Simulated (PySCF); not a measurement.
Bonds: Ga1-O2 2.016 Å, Ga1-Cl12 2.166 Å, Ga1-Cl13 2.167 Å, Ga1-Cl14 2.141 Å, O2-C3 1.235 Å, C3-C4 1.487 Å, C3-C5 1.485 Å. C4 carries H6, H7, H8; C5 carries H9, H10, H11.

Geometry: PBE0-D3(BJ)/def2-SVP; GIAO shifts from PySCF 2.14.0 with density-fitted response routines, gas phase, non-relativistic, averaged over equivalent atoms.

At PBE/pcSseg-1 (pcSseg-2 on Ga) (233 basis functions, 57 s wall time on 1 thread of an Arm Neoverse V1, shared host):
```tsv
atoms	δ (ppm)
Ga1	312.3
O2	533.8
C3	231.6
C4/C5	34.2
H6/H7/H8/H9/H10/H11	2.83
Cl12/Cl13/Cl14	48.2
```

Referencing at the same level of theory: [Ga(H2O)6]3+ for 71Ga (σ = 1747.17 ppm); H2O for 17O (σ = 334.63 ppm); 13C (σ = 180.03 ppm), 1H (σ = 31.20 ppm) against TMS; 35Cl (σ = 933.68 ppm) against HCl.

Estimate the result of repeating the calculation with B3LYP/pcSseg-1 (pcSseg-2 on Ga).

Results:


```csv
atoms,δ at B3LYP/pcSseg-1 (pcSseg-2 on Ga),change
Ga1,320.9,+8.6
O2,530.5,-3.3
C3,238.5,+6.9
C4/C5,33.4,-0.8
H6/H7/H8/H9/H10/H11,2.80,-0.03
Cl12/Cl13/Cl14,19.1,-29.1
```

References, each an isolated molecule treated in the same way: 71Ga (σ = 1798.95 ppm) vs [Ga(H2O)6]3+; H2O for 17O (σ = 334.04 ppm); 13C (σ = 179.24 ppm), 1H (σ = 31.38 ppm) vs TMS; 35Cl (σ = 930.46 ppm) vs HCl.

The largest change is at Cl12/Cl13/Cl14 (chlorine bonded to Ga). Cost: 233 basis functions, 51 s wall time on 1 thread of an Arm Neoverse V1, shared host.

Relativistic effects, spin–orbit coupling among them, are left out; they matter for Ga and for the light atoms bonded to it. Unscaled 17O shifts of doubly bonded oxygen tend to come out too high, by tens of ppm or more. Experimental scales use liquid or dissolved standards, which lie at an offset from isolated H2O (liquid H2O: subtract about 36 ppm).
